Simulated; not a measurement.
```yaml
crystal:
  periodic: [false, false, false]
  atoms:
    - {symbol: O, position_ang: [-0.639804, -1.486453, 0.115357]}
    - {symbol: Si, position_ang: [-0.461593, -0.630318, 0.522167]}
    - {symbol: N, position_ang: [0.470338, 0.011666, 0.151901]}
    - {symbol: Si, position_ang: [0.500578, 1.042742, -0.445598]}
    - {symbol: F, position_ang: [1.168602, 0.755814, -1.463693]}
    - {symbol: F, position_ang: [1.005042, 1.929851, 0.045035]}
    - {symbol: H, position_ang: [-0.613601, -1.535114, -0.482908]}
    - {symbol: H, position_ang: [-0.379637, -0.698673, 1.435593]}
    - {symbol: H, position_ang: [-1.197595, -0.000968, 0.317508]}
    - {symbol: H, position_ang: [1.132342, -0.266893, 0.374129]}
    - {symbol: H, position_ang: [-0.494457, 1.140460, -0.705794]}
basis:
  gaussian: {orbitals: def2-SVPD}
hamiltonian: {xc: {name: PBE}, dispersion: d4}
accuracy: high
output: {forces: true}
```

```sh
$ dft run in.yaml --threads 4 --pin off --events-out ev --progress --plain --max-ram 10444MiB
```

Output, abridged:

```
Functional definition: PBE
3297 factors; integrals over basis functions are off by at most 3.5e-9 eV
mean field evaluation 1: about -24638.4006 eV, gradient 1.5e2 eV
mean field evaluation 2: about -24430.4706 eV, gradient 3.2e2 eV
mean field evaluation 4: about -24675.1732 eV, gradient 3.0e1 eV
mean field evaluation 8: about -24676.4341 eV, gradient 5.4e-1 eV
mean field evaluation 16: about -24676.4346 eV, gradient 2.6e-5 eV
mean field -24676.43457435 eV, -906.8422443191 hartree, gradient 4.8e-8 eV, S^2 0.000000; 0 other end points of the search recorded, 0 dependent functions left out
reference -24676.43457931 eV, -906.8422445017 hartree; 33, 33 occupied and 144, 144 virtual orbitals, 3297 factors
Total energy: -24676.75648439 eV, -906.8540742951 hartree
Atom 0 at    -0.639804    -1.486453     0.115357 Å, force   -38.738605  -166.163264    -7.019427 eV/Å
Atom 1 at    -0.461593    -0.630318     0.522167 Å, force     2.183250   121.781921    71.195477 eV/Å
Atom 2 at     0.470338     0.011666     0.151901 Å, force    26.182900    -9.617389     6.724378 eV/Å
Atom 3 at     0.500578     1.042742    -0.445598 Å, force   -27.677545     1.608944   -28.494486 eV/Å
Atom 4 at     1.168602     0.755814    -1.463693 Å, force    21.818373    -7.421456   -35.375589 eV/Å
Atom 5 at     1.005042     1.929851     0.045035 Å, force    32.838375    60.677877    33.477814 eV/Å
Atom 6 at    -0.613601    -1.535114    -0.482908 Å, force     2.070165   -11.358686   -80.103528 eV/Å
Atom 7 at    -0.379637    -0.698673     1.435593 Å, force     2.962555    -2.875380    42.969787 eV/Å
Atom 8 at    -1.197595    -0.000968     0.317508 Å, force   -24.082530    19.603056    -4.513895 eV/Å
Atom 9 at     1.132342    -0.266893     0.374129 Å, force    25.842509   -10.850416     8.483589 eV/Å
Atom 10 at    -0.494457     1.140460    -0.705794 Å, force   -23.399447     4.614793    -7.344120 eV/Å
Dipole moment:     0.334540    -0.258384    -0.143188 e Å
```

Question: What is wrong with this run?

Answer: The geometry is squeezed to about two thirds of its size. The run converged. The result belongs to that input, not to the molecule as meant.
